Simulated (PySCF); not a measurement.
The PySCF input:
```python
from pyscf import gto, scf, dft

mol = gto.M(
    atom='''
F     2.238536    1.138050   -0.659041
C     1.522294    0.629369    0.201763
C     0.522008    0.068977    0.729416
F     0.173551   -0.344311    1.893734
C    -0.799474   -0.277676   -0.343609
F    -1.784029    0.373745    0.175300
F    -0.529349    0.109709   -1.547454
F    -0.928594   -1.557640   -0.254252
''',
    basis='6-311+g(2d,p)',
    charge=1,
    spin=0,
    verbose=3,
)

mf = dft.RKS(mol)
mf.xc = 'pbe'
mf = mf.density_fit(auxbasis='def2-universal-jkfit')
mf.kernel()
mf.analyze()
```

Task: What does this run give for the HOMO-LUMO gap, total energy?

Result: 
The HOMO-LUMO gap is 2.03 eV. The total energy comes out as -612.645408 Ha.

Task: Roughly what does it cost on one core?

Result: roughly 30 core-seconds.
